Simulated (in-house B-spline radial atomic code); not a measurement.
**RPBE excitations of the rutherfordium ion Rf²⁺**

Method: RPBE. Computed with a B-spline radial code for spherical atoms: linear response of the closed shell [Rn] 5f14 7s2 with the functional's adiabatic kernel; scalar-relativistic (spin-free one-electron X2C), finite nucleus, no spin-orbit coupling, no double excitations, S, P, D and F terms only; shells from n = 5 respond. Only terms of natural parity with L up to 3 were computed.

Spin-orbit coupling is strong here, so these LS terms don't match observed levels.

Command:
```bash
python run_td.py task.json out
```
Settings (radii: box in bohr, nucleus in fm):
```
Z                        104
electrons                102
configuration            [Rn] 5f14 7s2
hamiltonian              x2c
method                   rpbe,pbe
box_radius               29.48
rms_radius               5.95324
intervals                72
```

Run time, properties included: 1.9 s on 1 thread of Intel(R) Xeon(R) Platinum 8559C (Emerald Rapids), on a shared host.

The lowest states, in the order of their Tamm-Dancoff energies; the method's threshold (minus the highest occupied level) is 20.055 eV. Labels give the largest channel, * marks a mixed state, and oscillator strengths are full-response dipole values. Semilocal kernels can invert the small singlet-triplet splittings of Rydberg terms. Energies in eV:

```tsv
state	full response	Tamm-Dancoff	oscillator strength
7s → 6d 3D	0.651	1.153	-
7s → 6d 1D	2.287	2.330	-
7s → 7p 3P	6.409	6.485	-
7s → 7p 1P	?	?	?
7s → 8s 3S	?	?	-
7s → 8s 1S	12.436	12.462	-
7s → 7d 3D	13.330	13.340	-
7s → 7d 1D	13.351	13.360	-
7s → 8p 3P	14.350	14.360	-
7s → 8p 1P	14.534	14.554	0.0243
7s → 6f 3F	14.565	14.599	-
7s → 6f 1F	14.726	14.744	-
7s → 9s 3S	16.170	16.172	-
```

Problem. Where does 7s → 8s 3S lie?

Solution. At 12.027 eV in full response, 12.036 eV in Tamm-Dancoff.

Problem. Where does 7s → 7p 1P lie?

Solution. At 8.017 eV in full response, 8.178 eV in Tamm-Dancoff, oscillator strength 2.2.

Problem. How large is the singlet-triplet splitting of 7s → 6d (D terms) in Tamm-Dancoff?

Solution. 1.18 eV, from the unrounded values.

Problem. What polarisabilities and dispersion coefficient does the method give?

Solution. Dipole 30.34 bohr³, quadrupole 493.7 bohr⁵, C6 266.1 hartree·bohr⁶ for two such species.
